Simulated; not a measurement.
Reactions of C$_{2}$H$_{6}$Si, SMILES `C[Si]C`.

Program: an electronic-structure code. Geometries: PBE0-D4/def2-TZVP. ΔE: electronic, gas phase. CCSD(T)/CBS adds triple-zeta CCSD(T) − MP2 to the extrapolated MP2 energy (def2 sets, frozen cores). This one scheme is used for every species. Functionals use def2-TZVPP. def2 core potentials past Kr. For Ga, Se, Sn outer-core shells are correlated without core-valence functions, which leaves a few kJ/mol of doubt a bond. Scalar relativity is left out up to krypton. Each species was taken in one conformer, which may not be the lowest.

```
                                                         reaction  B2PLYP (kcal/mol)  r2SCAN-D4 (kcal/mol)  HF/CBS(def2) (kcal/mol)
                                  `C[Si]C` + NH₃ → `C[Si]N` + CH₄              -31.8                 -31.6                    -31.5
            `C[Si]C` + `[OH][Sn][SH]` → `C[S][Sn][OH]` + `C[SiH]`               14.6                  15.2                     14.5
`C[Si]C` + `C[O][Ga]([OH])[O]C` → `C[O][Ga]([O]C)[O]C` + `C[SiH]`               24.8                  26.2                     21.3
          `C[Si]C` + `Cl[SiH2][SeH]` → `C[Se][SiH2]Cl` + `C[SiH]`               10.1                  11.2                      9.8
            `C[Si]C` + `C[O][Sn][OH]` → `C[O][Sn][O]C` + `C[SiH]`               25.1                  26.7                     21.6
```

**Question.** Give the CCSD(T)/CBS values in the same order. (Best estimate.)

**Answer.** The program gave: -30.2, 14.5, 26.0, 10.3, 26.2 kcal/mol.

Largest T1 diagnostic: 0.017, for `C[O][Sn][OH]`.

Wall times of runs on species here (4 to 16 atoms): PBE0-D4/def2-TZVPP single point (13 runs), 0.25 to 7.5 s each on 2 to 4 threads, plus one NVIDIA H100 GPU for 2 of the runs; PBE0-D4/def2-TZVP vibrational analysis (12 runs), 1.7 s to 2.5 min each on 2 to 4 threads, plus one NVIDIA H100 GPU for one of the runs. They ran on various AMD EPYC, Arm Neoverse and Intel Xeon processors (where recorded). Some hosts and some GPUs were shared, and the program was a development build.
